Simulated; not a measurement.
Removal energies from the einsteinium ion Es4+, [Rn] 5f9, by Delta-SCF beside the eigenvalue of the level emptied. Method: scalar-relativistic Kohn-Sham, PBE, spin-polarised, spherical densities, finite nucleus; Fermi nuclear charge, rms radius of each element as measured or else 0.836 A^(1/3) + 0.57 fm; computed with a radial shooting solver on a logarithmic mesh with Libxc functionals. Open shells are filled with parallel spins first.

| removed from | final configuration | Delta-SCF (eV) | -eigenvalue (eV) |
|---|---|---|---|
| 5f | [Rn] 5f8 | 56.980 | 48.454 |
| 6p | [Hg] 5f9 6p5 | 72.006 | 65.440 |
| 6s | [Xe] 4f14 5d10 5f9 6s1 6p6 | 108.49 | 100.94 |
| 5d | [Xe] 4f14 5d9 5f9 6s2 6p6 | 187.41 | 177.57 |

Timing: 5 timed runs behind this took 0.43 to 0.44 s of wall time each (median 0.43 s), on one thread (processor not recorded).
